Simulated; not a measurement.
Species: U2+. Configuration: [Rn] 5f4.

All-electron calculation, scalar-relativistic Kohn-Sham, r2SCAN, spin-polarised, spherical densities, finite nucleus; open shells are filled with parallel spins first (spin-orbit coupling, left out, can overturn this in heavy ions); meta-GGA in the generalised Kohn-Sham scheme; Fermi nuclear charge, rms radius 5.8571 fm. Program: a radial shooting solver on a logarithmic mesh with Libxc functionals.

Energy parts (eV):
part                       energy
total                  -760943.38
kinetic                 893704.69
electron-nucleus      -1924304.81
Hartree                 282503.71
exchange-correlation    -12846.97

Orbitals (lengths in bohr, moments of r in powers of bohr; <r^-3> diverges for s and p1/2; r(max) is where P^2 peaks):
| orbital | occ. | eigenvalue (eV) | r(max) | <r> | <r^-3> | <r^2> |
|---|---|---|---|---|---|---|
| 1s up | 1 | -116059.4 | 0.008129 | 0.01366 | - | 0.0002620 |
| 1s down | 1 | -116059.4 | 0.008129 | 0.01366 | - | 0.0002620 |
| 2s up | 1 | -21744.71 | 0.04830 | 0.05732 | - | 0.003912 |
| 2s down | 1 | -21744.73 | 0.04830 | 0.05732 | - | 0.003912 |
| 2p up | 3 | -18076.28 | 0.04127 | 0.05340 | 47520 | 0.003497 |
| 2p down | 3 | -18076.29 | 0.04127 | 0.05340 | 47520 | 0.003497 |
| 3s up | 1 | -5511.391 | 0.1366 | 0.1478 | - | 0.02502 |
| 3s down | 1 | -5510.939 | 0.1366 | 0.1478 | - | 0.02502 |
| 3p up | 3 | -4489.151 | 0.1394 | 0.1520 | 11550 | 0.02684 |
| 3p down | 3 | -4488.683 | 0.1394 | 0.1520 | 11550 | 0.02683 |
| 3d up | 5 | -3597.294 | 0.1141 | 0.1384 | 1280 | 0.02238 |
| 3d down | 5 | -3596.944 | 0.1141 | 0.1384 | 1280 | 0.02238 |
| 4s up | 1 | -1419.160 | 0.3044 | 0.3201 | - | 0.1156 |
| 4s down | 1 | -1418.936 | 0.3044 | 0.3202 | - | 0.1156 |
| 4p up | 3 | -1083.945 | 0.3251 | 0.3445 | 3035 | 0.1347 |
| 4p down | 3 | -1083.794 | 0.3251 | 0.3446 | 3033 | 0.1348 |
| 4d up | 5 | -743.9492 | 0.3283 | 0.3578 | 306.9 | 0.1473 |
| 4d down | 5 | -743.7695 | 0.3284 | 0.3578 | 306.8 | 0.1473 |
| 4f up | 7 | -384.2220 | 0.2861 | 0.3548 | 68.33 | 0.1474 |
| 4f down | 7 | -383.8428 | 0.2862 | 0.3547 | 68.31 | 0.1473 |
| 5s up | 1 | -323.1600 | 0.6351 | 0.6703 | - | 0.5019 |
| 5s down | 1 | -321.8203 | 0.6340 | 0.6686 | - | 0.4994 |
| 5p up | 3 | -220.2918 | 0.7048 | 0.7541 | 702.8 | 0.6379 |
| 5p down | 3 | -218.3403 | 0.7032 | 0.7516 | 710.2 | 0.6338 |
| 5d up | 5 | -110.5391 | 0.7976 | 0.8881 | 57.85 | 0.8964 |
| 5d down | 5 | -107.9386 | 0.7952 | 0.8848 | 58.67 | 0.8905 |
| 5f up | 4 | -13.8949 | 1.076 | 1.514 | 5.162 | 2.857 |
| 5f down | 0 | -11.0437 | 1.074 | 1.558 | 5.047 | 3.078 |
| 6s up | 1 | -59.9650 | 1.361 | 1.488 | - | 2.474 |
| 6s down | 1 | -57.3959 | 1.367 | 1.506 | - | 2.536 |
| 6p up | 3 | -35.3737 | 1.627 | 1.824 | 112.0 | 3.736 |
| 6p down | 3 | -33.4445 | 1.639 | 1.851 | 106.4 | 3.850 |

The highest occupied level is 5f up at -13.895 eV. The electron density at the nucleus is 6.763e+06 e/bohr^3 (large components only). Summed over all electrons, <r^2> = 57.99 bohr^2, which gives a Langevin (diamagnetic) susceptibility term of -45.9 x 10^-6 cm^3/mol. The spin density at the nucleus is -4.87 e/bohr^3 (1s 0.08, 2s -0.38, 3s -11.04, 4s 13.97, 5s -51.76, 6s 44.25). Spin moment in Bohr magnetons: 4.

Timing: the run behind this took 0.41 s (wall time) on one thread (processor not recorded).
